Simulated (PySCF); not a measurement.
A GIAO shielding run with PySCF 2.14 (density fitting, non-relativistic, gas phase) on `C[SiH2]SC`, C2H8SSi:

```
$ OMP_NUM_THREADS=1 python probes_run.py task.json out

{"job": {"kind": "nmr", "xc": "PBE0", "basis": "pcSseg-1"}, "charge": 0, "multiplicity": 1}
C     -2.271091     0.172960    -0.157695
Si    -0.539571    -0.558597    -0.316256
S      0.793616     0.809233     0.668502
C      2.371303    -0.057754     0.410619
H     -3.001730    -0.473236    -0.632321
H     -2.329828     1.149921    -0.627933
H     -2.553949     0.292838     0.883762
H     -0.098882    -0.675400    -1.707343
H     -0.408251    -1.855505     0.350254
H      2.333667    -1.034017     0.883636
H      3.143280     0.548982     0.871866
H      2.562636    -0.158169    -0.653118
```

Hardware: 1 thread of an Arm Neoverse V2, shared host. The job also computes population analyses, field gradients.

Problem. How large is the calculation?

Solution. 50 electrons, 122 basis functions and 680 auxiliary functions.

Problem. How long does it take, and how much memory does it need?

Solution. 9.1 s of wall time, with 12 SCF cycles and 4 response iterations; peak memory 0.57 GiB. Times on a shared host scatter by some tens of per cent.
